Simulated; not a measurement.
Harmonic frequencies (cm⁻¹) at PBE0-D4/def2-TZVP from the program: 126, 205, 274, 285, 347, 404, 459, 636, 706, 760, 904, 932, 1125, 1572, 1578, 2292, 3627, 3730.

Each molecule was computed in one conformer, which needn't be the lowest.

Q: Which molecule is it?
A. `S[Si]1(Cl)C=N1`
B. `BB`
C. `N[SiH]1N=C1Cl`
D. `[SiH3]C=S`

A: C.

Wall-clock times of runs on species here: PBE0-D4/def2-TZVP vibrational analysis (4 runs), 17 s to 2.9 min each. They ran on 2 threads of AMD EPYC 7R32 or Arm Neoverse V1. Shared hosts; development build.
